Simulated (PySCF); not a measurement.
Substituent chemical shifts

Parent skeleton `[CH3:1][SiH2:2][SiH:3]([SiH3:4])[SiH2:5][CH:6]=[O:7]`; one hydrogen on atom 4 is replaced by X. Hydrogens on one atom are averaged.

Averaged over atoms made equivalent by symmetry, fast rotation or ring inversion, non-relativistic Hamiltonian, one computed conformer, gas phase. Structure optimised with GFN2-xTB; PBE0/pcSseg-1 with gauge-including orbitals; PySCF.

Chemical shifts δ = σref − σ; 13C, 29Si, 1H against TMS; 17O vs H2O, all at this level.

Q: Give δ (ppm) for X = Cl, SH, PH2, CH3, OH, NH2, ethynyl, F.

A: 
```csv
X,SMILES,C1,Si2,Si3,Si4,Si5,C6,O7,H(C1),H(Si2)
Cl,C[SiH2][Si@H]([SiH2]Cl)[SiH2]C=O,-6.3,-70.2,-150.4,-35.4,-66.9,255.7,864.5,0.53,4.13
SH,C[SiH2][Si@H]([SiH2]S)[SiH2]C=O,-8.3,-70.5,-150.6,-61.9,-70.1,254.7,867.1,0.10,4.28
PH2,C[SiH2][Si@H]([SiH2]P)[SiH2]C=O,-7.1,-70.0,-135.3,-83.6,-64.0,257.7,888.1,0.26,3.98
CH3,C[SiH2][SiH]([SiH2]C)[SiH2]C=O,-6.4,-71.4,-146.3,-71.4,-57.8,258.2,922.8,0.30,4.12
OH,C[SiH2][Si@H]([SiH2]O)[SiH2]C=O,-7.5,-73.3,-147.4,-30.7,-72.3,262.8,895.3,0.38,4.01
NH2,C[SiH2][Si@H]([SiH2]N)[SiH2]C=O,-7.0,-73.3,-141.4,-46.3,-60.3,255.1,918.9,0.69,3.95
ethynyl,C#C[SiH2][Si@H]([SiH2]C)[SiH2]C=O,-6.3,-67.5,-137.5,-91.2,-62.2,255.5,936.9,0.48,4.14
F,C[SiH2][Si@H]([SiH2]F)[SiH2]C=O,-6.4,-70.3,-161.0,-4.0,-63.8,256.1,855.9,0.48,4.16
```

Q: Which position responds most, and to which substituents?

A: Si4: from -91.2 ppm with ethynyl to -4.0 ppm with F.

Unscaled 17O shifts of doubly bonded oxygen tend to come out too high, by tens of ppm or more. Experimental scales use liquid or dissolved standards, which lie at an offset from isolated H2O (liquid H2O: subtract about 36 ppm).

Timing: 8 timed runs behind this (PBE0/pcSseg-1 NMR shielding; inputs of 19 to 22 atoms) took 44 to 62 s of wall time each (median 55 s), on one thread of Arm Neoverse V2. The hosts were shared, so the times are rough.
